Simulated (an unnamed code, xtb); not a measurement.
**GaH7OSi2: which of two isomers lies lower**

Structure a is `[SiH3][SiH2][O][GaH2]`, a singlet and structure b is `[SiH3][O][GaH][SiH3]`, a singlet. Both are isolated molecules in the gas phase, relaxed with B3LYP-D3(BJ)/def2-SVP; the shapes shown needn't be the lowest conformers.

a (Å):

```xyz
11

Ga   -0.5262   -0.2589    0.5523
O     0.8136    0.4106   -0.4369
Si   -0.7146    0.7408   -3.4094
Si    1.1552    0.9262   -1.9798
H    -1.8564    1.5631   -2.9048
H    -0.3612    1.2171   -4.7818
H    -1.1742   -0.6783   -3.5069
H     1.5975    2.3539   -1.9484
H     2.2765    0.1157   -2.5461
H    -1.8806   -0.4686   -0.2042
H    -0.1394   -0.5363    2.0367
```

b (Å):

```csv
atom,x (Å),y (Å),z (Å)
Ga,-1.0242,-0.0449,-1.8221
O,-0.9523,1.1433,-0.4673
Si,0.1793,1.9668,0.4193
Si,1.1296,-0.7204,-2.7008
H,1.5653,1.6276,-0.0404
H,-0.0165,3.4384,0.2701
H,0.0650,1.6109,1.8639
H,-2.5012,-0.4270,-2.1867
H,1.8660,0.4752,-3.2095
H,1.9429,-1.3486,-1.6170
H,0.9830,-1.7011,-3.8168
```

Energies in hartree; the thermal terms are from B3LYP-D3(BJ)/def2-SVP harmonic frequencies (ideal gas, rigid rotor, one conformer each, 298.15 K, 1 atm) and include the zero-point energy:

```
                               a            b
E, CCSD(T)/def2-SVP  −2580.274078  −2580.284319
    E, MP2/def2-SVP  −2580.212003  −2580.222329
  E, MP2/def2-TZVPP  −2580.885018  −2580.895280
  zero-point energy      0.059601      0.060569
       H(298 K) − E      0.069076      0.070252
       G(298 K) − E      0.024912      0.025151
```

Task: Correct the CCSD(T) difference for the basis set by the MP2 change, then work out ΔE, ΔE₀, ΔH and ΔG for a → b in kcal/mol (1 Eh = 627.51 kcal/mol) and the equilibrium ratio [b]/[a].

Result: 1. Differences b − a: CCSD(T) −0.010241, MP2 in the small set −0.010326, MP2 in the large set −0.010262 Eh.
2. ΔE = −0.010241 + (−0.010262 − (−0.010326)) = −0.010177 Eh = −6.39 kcal/mol.
3. ΔE₀ = ΔE + ΔZPE = −0.010177 + (+0.000968) Eh = −5.78 kcal/mol.
4. ΔH = ΔE + (+0.001176) Eh = −5.65 kcal/mol.
5. ΔG = ΔE + (+0.000239) Eh = −6.24 kcal/mol, so ΔS = (ΔH − ΔG)/T = +8.3 J/(mol K).
6. kT = 0.9442 mEh, so K = [b]/[a] = exp(−ΔG/kT) = exp(+10.53) ≈ 3.7 × 10^4.

Structure b is favoured at this temperature. An error of 1 kcal/mol in ΔG would change K by a factor of 5.4. Mirror images and further conformers aren't counted.

As drawn, b has 1 Ga–Si, 1 Si–H in place of 1 Si–Si, 1 Ga–H.

Other levels gave ΔE = −5.7 (B3LYP-D3(BJ)/def2-SVP); −6.4 (HF/def2-SVP); −6.5 (MP2/def2-SVP); −6.4 (CCSD(T)/def2-SVP) kcal/mol. The correlated steps freeze 20 core orbitals; the filled d shell of Ga is correlated, in a basis made for valence electrons. Programs: unnamed code.
